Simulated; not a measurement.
Reactions of H₈N₂Si₂ (`NN([SiH3])[SiH3]`).

Program: an electronic-structure code. Geometries: PBE0-D4/def2-TZVP. ΔE: electronic, gas phase. CCSD(T)/CBS adds triple-zeta CCSD(T) − MP2 to the extrapolated MP2 energy (def2 sets, frozen cores). This one scheme is used for every species. Double bonds are as drawn, so ΔE can hold a change between cis and trans. DFT in def2-TZVPP. def2 core potentials past Kr. For Ge, In, Se outer-core shells are correlated without core-valence functions, which leaves a few kJ/mol of doubt a bond. Scalar relativity is left out up to krypton. Each species was taken in one conformer, which may not be the lowest.

```tsv
reaction	CCSD(T)/CBS(def2) (kJ/mol)
`NN([SiH3])[SiH3]` + `C/N=C\N` → `C/N=C/N[SiH3]` + `NN[SiH3]`	-8
`NN([SiH3])[SiH3]` + `CC(N)O` → `CC(O)N[SiH3]` + `NN[SiH3]`	11
`NN([SiH3])[SiH3]` + `C#C[SeH]` → `C#C[Se][SiH3]` + `NN[SiH3]`	?
`NN([SiH3])[SiH3]` + `C[O][In]([OH])[OH]` → `C[O][In]([OH])[O][SiH3]` + `NN[SiH3]`	?
`NN([SiH3])[SiH3]` + `[OH][GeH]([F])[SH]` → `[OH][GeH]([F])[S][SiH3]` + `NN[SiH3]`	-8
`NN([SiH3])[SiH3]` + `C[SiH2]O` → `C[SiH2]O[SiH3]` + `NN[SiH3]`	-51
```

Problem. Fill in the missing values. (Estimate.)

Solution. The program gave: `NN([SiH3])[SiH3]` + `C#C[SeH]` → `C#C[Se][SiH3]` + `NN[SiH3]`: -10.0 kJ/mol; `NN([SiH3])[SiH3]` + `C[O][In]([OH])[OH]` → `C[O][In]([OH])[O][SiH3]` + `NN[SiH3]`: -47.5 kJ/mol.

Largest T1 diagnostic: 0.017, for `C[O][In]([OH])[OH]`.

Wall times of runs on species here (5 to 14 atoms): PBE0-D4/def2-TZVPP single point (14 runs), 1.5 to 12 s each; PBE0-D4/def2-TZVP vibrational analysis (9 runs), 39 s to 6.1 min each. They ran on 2 to 4 threads of various AMD EPYC, Arm Neoverse and Intel Xeon processors (where recorded). Some hosts were shared with other jobs. The program was a development build.
